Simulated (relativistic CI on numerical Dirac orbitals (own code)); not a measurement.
Am⁵⁺: 6s photoemission

Computed with this model: Dirac-Coulomb-Breit CI, separate exchange-only KLI orbitals for each configuration, a model potential for QED, valence Slater integrals scaled by 0.8, multiplet model of photoemission in the sudden approximation; configurations [Rn] 5f4 → [Xe] 4f14 5d10 5f4 6s 6p6; 300 K; Lorentzian 2.8 eV and Gaussian 0.6 eV FWHM. Energies are those of the free ion, without screening or charge transfer. The energies are binding energies and can lie tens of eV above those of solids. Without intra-shell correlation the exchange splitting of an s hole comes out too large, often by half or more. S is read from ⟨S²⟩ = S(S + 1).

free ion: ground-state S = 1.82, centroid 117.33 eV. Peaks (eV, height): 116.4 (100), 118.8 (61).

Strongest unbroadened transitions for free ion:

```tsv
Energy (eV)	Relative strength
116.06	100.0
116.51	50.0
118.39	0.2
118.48	10.0
118.70	0.3
119.13	11.0
119.40	0.8
119.52	40.2
120.14	14.8
120.33	0.0
120.39	0.0
120.57	0.1
121.09	0.0
121.47	0.0
121.66	0.0
121.70	0.4
121.99	0.2
122.12	0.1
```
